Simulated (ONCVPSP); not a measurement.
Lr, ONCV: configuration errors across variants

| Property | Result |
| --- | --- |
| Element | Lr |
| Generator | ONCVPSP 4.0.1 |
| Type | optimised norm-conserving Vanderbilt (ONCV) |
| Functional | PBEsol |
| Relativity | scalar-relativistic |
| Frozen core | [Xe] 4f14 5d10 |
| Valence charge | 25 |
| Reference configuration | 5f14 6s2 6p6 7s1 (charge +2) |
| Partial waves | 6s+7s: rc 1.80 bohr, ncon 4, nbas 8, qcut 5.3 1/bohr, 2 projectors; 6p: rc 2.40 bohr, ncon 4, nbas 7, qcut 6.6 1/bohr, 2 projectors, debl 0.8 Ha; d scattering state at 0.31 Ha: rc 2.45 bohr, ncon 5, nbas 9, qcut 3.7 1/bohr, 2 projectors, debl 1.1 Ha; 5f: rc 1.05 bohr, ncon 3, nbas 8, qcut 13.3 1/bohr, 2 projectors, debl 1.1 Ha |
| Local potential | polynomial inside 0.80 bohr (lpopt 5, dvloc0 3 Ha) |
| Core correction | Teter function, fcfact 4, rcfact 1.1 |

In the p channel the program set the typed energies aside and used -1.701, 0.050 Ha. In the d channel the program set the typed energies aside and used 0.050, 1.150 Ha.

All-electron excitation energies from the reference (eV): (1) 5f14 6s2 6p6 7s2 7p1 -18.696; (2) 5f14 6s2 6p6 7s2 -14.843; (3) 5f14 6s2 6p6 7s0 21.789.

A true bound ghost makes a file unfit for plane-wave use even where its test errors are small: the radial tests pick states by their node count and pass the ghost by.

Errors AE − PS in meV (a dash: test not solved or not reliable):

```csv
change,(1),(2),(3),bound ghosts,GHOST(+) flags above zero
base,+12,+9.0,-13,"s, p, d",s
s: qcut 3.7; p: qcut 4.6; d: qcut 2.6; f: qcut 9.3,+12,+8.5,-14,"s, p, f","s, d, f"
s: qcut 4.5; p: qcut 5.6; d: qcut 3.1; f: qcut 11.3,+12,+8.8,-14,"s, p","s, d, f"
s: qcut 5; p: qcut 6.3; d: qcut 3.5; f: qcut 12.6,+12,+9.0,-13,"s, p, d",s
s: qcut 5.9; p: qcut 7.3; d: qcut 4.1; f: qcut 14.8,+12,+9.1,-13,"s, p, d",none
s: qcut 7.8; p: qcut 9.7; d: qcut 5.4; f: qcut 19.5,+12,+9.1,-13,"s, p, d",s
```

Question: Give the same row for: s: qcut 6.6; p: qcut 8.2; d: qcut 4.6; f: qcut 16.5.

Answer: +12, +9.1, -13; bound ghosts: s, p, d; GHOST(+) flags above zero: s.

Run times: 7 timed runs behind this needed 5.8 to 6.5 s of wall time each (median 6.1 s), on one thread (processor not recorded).
